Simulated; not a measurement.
Values are calculated unless marked as measured or tabulated.
All-electron atom: No2+ in [Rn] 5f14. Code: a radial shooting solver on a logarithmic mesh with Libxc functionals. Model: Dirac Kohn-Sham, LDA (Slater exchange, Perdew-Wang correlation), spin-unpolarised, spherical densities, finite nucleus; Fermi nuclear charge, rms radius 5.9 fm (estimated from 0.836 A^(1/3) + 0.57 fm).

X-ray form factor f0, the Fourier transform of the density (f0(0) = 100):

| sin(theta)/lambda (1/angstrom) | f0 (electrons) |
|---|---|
| 0.05 | 99.067 |
| 0.1 | 96.432 |
| 0.15 | 92.516 |
| 0.2 | 87.843 |
| 0.25 | 82.888 |
| 0.3 | 78.001 |
| 0.4 | 69.150 |
| 0.5 | 61.829 |
| 0.6 | 55.849 |
| 0.8 | 46.748 |
| 1 | 40.130 |
| 1.25 | 33.881 |
| 1.5 | 28.866 |
| 2 | 21.146 |

The calculation behind this took 0.23 s (wall time) on one thread (processor not recorded).
